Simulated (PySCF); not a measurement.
# Electric field gradients of RuCp(CO)2(SH) (SMILES [O+]#[C-]->[Ru+]1234([SH])(<-[C-]#[O+])<-[cH]5[cH]->1[cH]->2[cH-]->3[cH]->45)

Cartesian coordinates in Å; atom numbers follow the order of the lines, from 1:
```xyz
17

Ru   -0.0860    0.1114   -0.6007
C     0.8030   -0.9171    1.1921
C    -0.6129   -0.9383    1.3451
C    -1.0844    0.3959    1.4086
C     0.0541    1.2678    1.3022
C     1.2133    0.4568    1.1772
H     1.4541   -1.7871    1.1339
H    -1.2385   -1.8291    1.3364
H    -2.1208    0.7050    1.5306
H     0.0363    2.3556    1.3462
H     2.2376    0.8181    1.0948
C     1.2501    0.0455   -1.8853
O     2.0952    0.0008   -2.6576
C    -1.0349    1.3308   -1.6420
O    -1.6181    2.1035   -2.2529
S    -1.2155   -1.6493   -1.7827
H    -0.1612   -2.4710   -1.9856
```

Level of theory for the field gradients with picture change: PBE0/pcSseg-1 (x2c-TZVPall-2c with s functions decontracted on Ru, pcSseg-1 with s functions decontracted on S), 2c X2C, spin–orbit coupling included (SNSO), gas phase, Gaussian nuclear model, PBE0-D3(BJ)/def2-SVP geometry (PySCF 2.14.0).

Quadrupole moments (barn): 33S -0.0678, 17O -0.02558.

Problem. Give Vzz, the asymmetry η and eQq/h.

Solution. 
| nucleus | atoms | Vzz (au) | η | eQq/h (MHz) |
| --- | --- | --- | --- | --- |
| 33S | S16 | -2.621 | 0.46 | 41.8 |
| 17O | O13/O15 | 0.183 | 0.34 | -1.10 |

Problem. What do the heavy atoms' gradients become without picture change?

Solution. 
| atoms | with picture change | without |
| --- | --- | --- |
| Ru1 | 1.225 | 1.197 |

Vzz in au. Without picture change the untransformed operator acts on decoupled orbitals, whose amplitude near the nucleus is too large, though p and d parts of opposite sign can make the total fall.

Cost: the PySCF run behind this (17 atoms in its input) needed 15 min on one thread of Arm Neoverse V2, with a peak memory of 2.3 GiB. The host was shared, so the time is rough.
